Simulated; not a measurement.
Reactions of `C[NH][SnH]([Cl])[O]C`.

Isolated molecules relaxed with PBE0-D4/def2-TZVP; ΔE leaves out vibrations. CCSD(T)/CBS adds triple-zeta CCSD(T) − MP2 to the extrapolated MP2 energy (def2 sets, frozen cores). This one scheme is used for every species. def2 core potentials past Kr. For Br, In, Sn outer-core shells are correlated without core-valence functions, which leaves a few kJ/mol of doubt a bond. Scalar relativity is left out up to krypton. Each species was taken in one conformer, which may not be the lowest.

```tsv
reaction	MP2/CBS(def2) (kcal/mol)
`C[NH][SnH]([Cl])[O]C` + silanol → `C[O][SnH]([Cl])[O][SiH3]` + CH₃NH₂	-10.2
`C[NH][SnH]([Cl])[O]C` + CH₃SH → `C[O][SnH]([Cl])[S]C` + CH₃NH₂	-15.7
`C[NH][SnH]([Cl])[O]C` + H–F → `C[NH][SnH]([F])[O]C` + HCl	10.5
`C[NH][SnH]([Cl])[O]C` + H₂ → `C[NH][SnH2][O]C` + HCl	23.0
`C[NH][SnH]([Cl])[O]C` + CH₃OH → `C[O][SnH]([Cl])[O]C` + CH₃NH₂	-5.2
`C[NH][SnH]([Cl])[O]C` → `C[O][Sn]([CH3])([NH2])[Cl]`	-23.0
`C[NH][SnH]([Cl])[O]C` + `B[SiH2][SiH3]` → `[BH2][SnH]([Cl])[O]C` + `CN[SiH2][SiH3]`	-10.9
`C[NH][SnH]([Cl])[O]C` + `OBCBr` → `C[O][SnH]([OH])[Cl]` + `CNBCBr`	-7.1
`C[NH][SnH]([Cl])[O]C` + H–F → `C[NH][SnH]([F])[Cl]` + CH₃OH	-6.4
`C[NH][SnH]([Cl])[O]C` + `C[S][In]([Cl])[Cl]` → `C[O][SnH]([Cl])[S]C` + `C[NH][In]([Cl])[Cl]`	2.6
```

(1) Give the CCSD(T)/CBS values in the same order. (Best estimate.)

Largest T1 diagnostic: 0.014, for `B[SiH2][SiH3]`.

Results:

(1) The calculation gave: -10.8, -14.9, 8.9, 20.7, -5.6, -21.4, -10.0, -7.1, -7.4, 2.8 kcal/mol.

Wall-clock times of runs on species here (2 to 14 atoms): PBE0-D4/def2-TZVP vibrational analysis (13 runs), 0.15 s to 2.8 min each on 2 to 4 threads; PBE0-D4/def2-TZVP relaxation (23 runs), 0.15 s to 6.3 min each on 2 to 4 threads, plus one NVIDIA H100 GPU for 8 of the runs. They ran on various AMD EPYC, Arm Neoverse and Intel Xeon processors (where recorded). Some hosts and some GPUs were shared, so the times are rough. The program was a development build.
